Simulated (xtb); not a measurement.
Intended: Br$_{3}$Sn, charge +1, singlet, at a GFN2-xTB geometry (such geometries of metal compounds can be far from the true shape), GFN2-xTB with ALPB(water) in xtb 6.7.1.

Input for xtb:
```
$ xtb mol.xyz --gfn 2 --chrg 1 --uhf 0 --alpb water --json

# file mol.xyz
4

Sn   -0.00000000    0.00000000    0.00000000
Br   -0.89733320   -0.69634378   -0.08479398
Br   -0.04903946    2.26951936   -1.11948875
Br    2.04311323   -0.72208873    1.30791981
```

What the program printed (banner, timings and long lists left out):

```
   ID    Z sym.   atoms
    1   50 Sn     1
    2   35 Br     2-4

           -------------------------------------------------
          |                Calculation Setup                |
           -------------------------------------------------

           -------------------------------------------------
          |                 G F N 2 - x T B                 |
           -------------------------------------------------

      * Solvation model:               ALPB
        Solvent                        water
        Parameter file                 internal GFN2-xTB/ALPB
        Dielectric constant                8.0200E+01
        Reference state                gsolv [1 M gas/solution]
        Free energy shift                  1.0808E-03 Eh       6.7819E-01 kcal/mol
        Temperature                        2.9815E+02 K
        Density                            1.0000E+00 kg/L
        Solvent mass                       1.8000E+01 g/mol
        Interaction kernel             P16
        Born radius scaling (c1)           1.4744E+00
        Born radii integrator          GBOBC
        Born offset                        0.0000E+00 a0       0.0000E+00 AA
        H-bond correction              true
        Ion screening                  false
        Surface tension                    1.0000E-05 Eh       1.5569E+01 dyn/cm
        Grid points                               230 per atom

          ...................................................
          :                      SETUP                      :
          :.................................................:
          :  # basis functions                  40          :
          :  # atomic orbitals                  36          :
          :  # shells                           12          :
          :  # electrons                        24          :
          :  max. iterations                   250          :
          :  Hamiltonian                  GFN2-xTB          :
          :  restarted?                      false          :
          :  GBSA solvation                   true          :
          :  PC potential                    false          :
          :  electronic temp.          300.0000000     K    :
          :  accuracy                    1.0000000          :
          :  -> integral cutoff          0.2500000E+02      :
          :  -> integral neglect         0.1000000E-07      :
          :  -> SCF convergence          0.1000000E-05 Eh   :
[...]
        23                         -0.0371114              -1.0099
       ...                                ...                  ...
        36                          5.0820227             138.2889
      -------------------------------------------------------------
                  HL-Gap            0.1607923 Eh            4.3754 eV
             Fermi-level           -0.4049412 Eh          -11.0190 eV

     #   Z          covCN         q      C6AA      α(0)
     1  50 Sn       2.500     0.147   399.840    39.930
     2  35 Br       1.288     0.968   160.568    20.431
     3  35 Br       1.053    -0.057   186.587    22.024
     4  35 Br       1.053    -0.057   186.588    22.024

 Mol. C6AA /au·bohr⁶  :       3572.337447
 Mol. C8AA /au·bohr⁸  :     291453.684985
 Mol. α(0) /au        :        104.410225

Wiberg/Mayer (AO) data.
largest (>0.10) Wiberg bond orders for each atom

 ---------------------------------------------------------------------------
     #   Z sym  total        # sym  WBO       # sym  WBO       # sym  WBO
 ---------------------------------------------------------------------------
     1  50 Sn   4.621 --     2 Br   2.100     3 Br   1.261     4 Br   1.261
     2  35 Br   2.416 --     1 Sn   2.100     3 Br   0.158     4 Br   0.158
     3  35 Br   1.517 --     1 Sn   1.261     2 Br   0.158
     4  35 Br   1.517 --     1 Sn   1.261     2 Br   0.158
 ---------------------------------------------------------------------------

Topologies differ in total number of bonds
Writing topology from bond orders to xtbtopo.mol

molecular dipole:
                 x           y           z       tot (Debye)
 q only:       -1.857      -1.441      -0.176
   full:       -0.665      -0.516      -0.063       2.144
molecular quadrupole (traceless):
                xx          xy          yy          xz          yz          zz
 q only:        1.961       3.727      -0.159      -0.445       1.379      -1.802
  q+dip:       -2.007      -2.600      -1.038      -1.878       1.537       3.045
   full:       -2.313      -1.673      -2.508      -4.709       4.987       4.821

           -------------------------------------------------
          | TOTAL ENERGY               12.384024537068 Eh   |
          | GRADIENT NORM             116.881525519948 Eh/α |
          | HOMO-LUMO GAP               4.375381523409 eV   |
           -------------------------------------------------

normal termination of xtb
```

Question: Why isn't this the intended calculation, and what should change?

Answer: Atom 2 was placed far too close to atom 1. The run ends without an error, but with the wrong result: 12.38402 Eh against -14.06531 Eh for the correct input (26.45 Eh). Signs: gap 4.38 eV in place of 0.92 eV; gradient norm 116.882 Eh/bohr in place of 0.000 Eh/bohr. Mend: move it back to a bonding distance.
```diff
-Br   -0.89733320   -0.69634378   -0.08479398
+Br    -1.99407378    -1.54743063    -0.18843106
```
